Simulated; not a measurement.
Results of a calculation; reference values are marked as such.
Species: the beryllium ion Be3+. Configuration: 1s0.75 2s0.25 (fractional occupations, a model configuration).

Code: a radial shooting solver on a logarithmic mesh with Libxc functionals. Model: scalar-relativistic Kohn-Sham, PBEsol, spin-polarised, spherical densities, finite nucleus; open shells are filled with parallel spins first; Fermi nuclear charge, rms radius 2.519 fm.

Energy parts (eV):
part                    energy
total                 -177.282
kinetic                177.187
electron-nucleus      -354.024
Hartree                 23.737
exchange-correlation   -24.182

Orbitals (lengths in bohr, moments of r in powers of bohr; <r^-3> diverges for s and p1/2; r(90%) holds 90 % of the orbital's charge):
1s up: occ. 0.75; eigenvalue (eV) -199.6476; r(90%) 0.664
2s up: occ. 0.25; eigenvalue (eV) -42.8181; r(90%) 2.44

The highest occupied level is 2s up at -42.818 eV. Summed over all electrons, <r^2> = 0.8859 bohr^2, which gives a Langevin (diamagnetic) susceptibility term of -0.702 x 10^-6 cm^3/mol. The electron density at the nucleus is 16.31 e/bohr^3 (large components only). The density falls to 0.001 e/bohr^3 at r = 2.31 bohr. Spin moment in Bohr magnetons: 1.

The run behind this took 0.06 s on one thread (processor not recorded).
